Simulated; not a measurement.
Several settings on one geometry of fac-V(acnac)3 (C15H24N3O3V) (that of the charge 0 triplet, PBE-D4/def2-SVP). The program on 2 threads of AMD EPYC 7R13 on a shared host and a share (18 GiB) of an NVIDIA H100 80GB HBM3; times are rough.

```tsv
atom	x (Å)	y (Å)	z (Å)
V1	0.098	-0.250	0.091
O2	0.172	-0.393	2.050
C3	1.062	0.083	2.858
C4	0.614	0.226	4.294
C5	2.369	0.423	2.481
C6	2.907	0.172	1.181
C7	4.408	0.252	1.007
N8	2.136	-0.179	0.164
H9	1.403	0.634	4.952
H10	-0.278	0.885	4.337
H11	0.292	-0.763	4.681
H12	3.059	0.771	3.262
H13	4.823	1.138	1.529
H14	4.694	0.308	-0.062
H15	4.898	-0.641	1.450
H16	2.663	-0.434	-0.681
O17	-1.870	-0.235	0.091
C18	-2.706	0.743	0.083
C19	-4.165	0.347	0.062
C20	-2.338	2.104	0.095
C21	-1.002	2.573	0.143
C22	-0.749	4.064	0.205
N23	0.050	1.749	0.145
H24	-4.847	1.218	0.039
H25	-4.362	-0.295	-0.822
H26	-4.394	-0.270	0.956
H27	-3.141	2.853	0.090
H28	-1.689	4.648	0.220
H29	-0.148	4.397	-0.668
H30	-0.168	4.321	1.116
H31	0.950	2.244	0.208
O32	0.079	-2.232	-0.158
C33	-0.318	-2.945	-1.144
C34	-0.527	-4.415	-0.854
C35	-0.516	-2.442	-2.450
C36	-0.214	-1.113	-2.826
C37	-0.295	-0.729	-4.289
N38	0.159	-0.183	-1.946
H39	-0.815	-4.993	-1.752
H40	0.401	-4.843	-0.424
H41	-1.315	-4.527	-0.081
H42	-0.824	-3.144	-3.237
H43	-0.637	-1.567	-4.924
H44	0.698	-0.397	-4.660
H45	-0.996	0.122	-4.426
H46	0.380	0.719	-2.384
```

Totals from different functionals, basis sets or treatments of relativity can't be compared as stabilities.

The 6-31G sets use Cartesian d functions. LC-ωPBE has ω = 0.4 bohr⁻¹.

The spins typed aren't always the lowest for that charge.

Give the basis size and estimate the energy, ⟨S²⟩, dipole and time of these runs.

```json
{"run": "1", "method": "UKS r2SCAN50-D3(BJ)-ATM/aug-cc-pVDZ", "charge": "0", "state": "quintet", "further keys": "fitting: {mean_field: def2-universal-jkfit}; scf: {omitted_lower_state_checks: [starts]}"}
{"run": "2", "method": "UKS revPBE0-D3(BJ)-ATM/6-31G*", "charge": "0", "state": "triplet", "further keys": "scf: {omitted_lower_state_checks: [starts]}; forces asked"}
{"run": "3", "method": "UKS LC-ωPBE/def2-SVPD", "charge": "1", "state": "doublet", "further keys": "fitting: {mean_field: def2-universal-jkfit}; scf: {omitted_lower_state_checks: [starts]}; forces asked"}
{"run": "4", "method": "UKS r2SCAN0/def2-SVP", "charge": "0", "state": "triplet", "further keys": "fitting: {mean_field: def2-universal-jkfit}; point_charges: [{charge: 1.00, position_ang: [9.409, -0.952, 0.781]}]; pseudopotentials: {relativity: none}; accuracy: high; scf: {lower_state_search: full}; forces asked"}
```


```tsv
run	functions	energy (Eh)	⟨S²⟩	dipole (D)	wall time
1	758	-1919.3994	6.03	–	60 s
2	399	-1919.6585	2.02	4.17	13 s
3	655	-1918.3651	0.78	–	21 s
4	445	-1918.6358	2.02	3.82	73 s
```
